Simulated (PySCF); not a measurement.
Ga(H)2(F)(SH2) (FGaH4S), SMILES S.[F][GaH2] (of its parts, which are bonded in the computed structure), neutral, multiplicity 1. Atoms are numbered in the order given.

```xyz
7

Ga     0.7938     0.2518    -0.2312
H      1.7440     0.1828     1.0193
H      0.9905    -0.2150    -1.7220
F     -0.4577     1.5677    -0.0818
S     -1.2437    -1.2780     0.5499
H     -1.6433     0.0398     0.5332
H     -1.6808    -1.4730    -0.7262
```

Geometry optimised at PBE-D3(BJ)/def2-SVP.

All values below come from M06-2X/def2-TZVPD run with PySCF.

ESP charges are fitted to the potential on shells at 1.4 to 2.0 van der Waals radii. Atomic charges (e):

```json
[
 {"atom": "Ga1", "meta-Löwdin": "0.58", "ESP fit": "0.69", "IAO": "0.73"},
 {"atom": "H2", "meta-Löwdin": "-0.10", "ESP fit": "-0.20", "IAO": "-0.17"},
 {"atom": "H3", "meta-Löwdin": "-0.11", "ESP fit": "-0.22", "IAO": "-0.17"},
 {"atom": "F4", "meta-Löwdin": "-0.60", "ESP fit": "-0.46", "IAO": "(withheld)"},
 {"atom": "S5", "meta-Löwdin": "-0.06", "ESP fit": "-0.16", "IAO": "(withheld)"},
 {"atom": "H6", "meta-Löwdin": "0.17", "ESP fit": "0.18", "IAO": "(withheld)"},
 {"atom": "H7", "meta-Löwdin": "0.12", "ESP fit": "0.16", "IAO": "(withheld)"}
]
```

### Question
Some entries are withheld; supply them. (The exact figures need the calculation; the answer reports its results.)

### Answer

- F4, IAO: -0.62
- S5, IAO: -0.05
- H6, IAO: 0.17
- H7, IAO: 0.12
